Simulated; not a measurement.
H$_{6}$SeSi$_{2}$ (`[SiH3][SiH2][SeH]`). Total charge 0; spin multiplicity 1.

```json
{"atom": "Si1", "x (Å)": "0.460", "y (Å)": "-0.107", "z (Å)": "-1.309"}
{"atom": "Si2", "x (Å)": "-0.871", "y (Å)": "0.259", "z (Å)": "0.576"}
{"atom": "Se3", "x (Å)": "0.046", "y (Å)": "-0.790", "z (Å)": "2.390"}
{"atom": "H4", "x (Å)": "-0.070", "y (Å)": "0.617", "z (Å)": "-2.497"}
{"atom": "H5", "x (Å)": "0.515", "y (Å)": "-1.562", "z (Å)": "-1.604"}
{"atom": "H6", "x (Å)": "1.836", "y (Å)": "0.383", "z (Å)": "-1.025"}
{"atom": "H7", "x (Å)": "-1.059", "y (Å)": "1.713", "z (Å)": "0.830"}
{"atom": "H8", "x (Å)": "-2.209", "y (Å)": "-0.372", "z (Å)": "0.432"}
{"atom": "H9", "x (Å)": "1.351", "y (Å)": "-0.140", "z (Å)": "2.208"}
```

**Question.** What are the harmonic wavenumbers in cm⁻¹ at PBE0-D4/def2-TZVP (finite differences of forces, unscaled)? (Estimate.)

**Answer.** The program gave: 90, 111, 152, 347, 365, 452, 494, 523, 636, 729, 781, 873, 924, 934, 939, 2205, 2214, 2221, 2228, 2236, 2440.

**Question.** Is this a minimum?

**Answer.** Yes, all 21 modes are real.

**Question.** Give the ideal-gas thermochemistry at 298.15 K and 1 bar (rigid rotor, harmonic oscillator; point group C1, symmetry number 1).

**Answer.** Zero-point energy 130.9 kJ/mol; H(298) − E = 151.5 kJ/mol; entropy 349.1 J/(mol·K), of which translation 170.6, rotation 114.5, vibration 64.1; G(298) − E = 47.4 kJ/mol. Modes under 100 cm⁻¹ are hindered rotations or soft bends, so the harmonic entropy is rough.

**Question.** And at 400, 500, 600, 800 and 1000 K?

**Answer.** 
```
T (K)  H − E (kJ/mol)  S (J/mol/K)  G − E (kJ/mol)
  400           163.1        382.5            10.1
  500           175.9        411.1           -29.6
  600           189.9        436.5           -72.0
  800           220.5        480.5          -163.9
 1000           253.9        517.6          -263.8
```

Wall-clock times of runs on this molecule (9 atoms): PBE0-D4/def2-TZVP relaxation, 44 s; PBE0-D4/def2-TZVP vibrational analysis, 3 min. They ran on 2 threads of Arm Neoverse V1. The hosts were shared with other jobs. The program was a development build.
